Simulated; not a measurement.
Bonds to the group Y in drum (HSn)5(YSn)O6(HCO2)6. Isolated molecules, 0 K electronic values unless said otherwise. Each species was relaxed from one start; no search for lower structures was made at this level. In the def2 sets, heavy atoms carry core potentials. All members: neutral, multiplicity 1. Level: CAM-B3LYP-D3(BJ)/def2-SVP // PBE-D3(BJ)/def2-SVP, beside PBE-D3(BJ)/def2-SVP at the same geometries.  Orbital energies are measured against the vacuum level.

| species | HOMO, PBE (eV) | HOMO, CAM-B3LYP-D3(BJ) (eV) |
|---|---|---|
| drum (HSn)5(methylSn)O6(HCO2)6 | -6.66 | -9.35 |
| drum (HSn)5(n-butylSn)O6(HCO2)6 | -6.50 | -9.05 |
| drum (HSn)5(isopropylSn)O6(HCO2)6 | -6.34 | -8.82 |
| drum (HSn)5(tert-butylSn)O6(HCO2)6 | -6.23 | withheld |
| drum (HSn)5(allylSn)O6(HCO2)6 | -6.01 | -8.28 |
| drum (HSn)5(benzylSn)O6(HCO2)6 | -5.68 | -7.74 |

### Question
Fit y = a + b·x, y being the HOMO at the first level, to the 5 complete rows by least squares, with x = the PBE value in eV. Give a, b and the rms residual, and predict the withheld value.

### Answer
Means of the 5 rows: x̄ = -6.238, ȳ = -8.648 eV. Σ(x − x̄)² = 0.62048 and Σ(x − x̄)(y − ȳ) = 1.0097, so b = 1.627 and a = ȳ − b·x̄ = 1.501 eV. The rms residual is 0.013 eV. At x = -6.23 the line gives -8.64 eV. The run for drum (HSn)5(tert-butylSn)O6(HCO2)6 gave -8.65 eV, so the line is off by 0.01 eV, within twice the rms residual.

Codes: unnamed code.
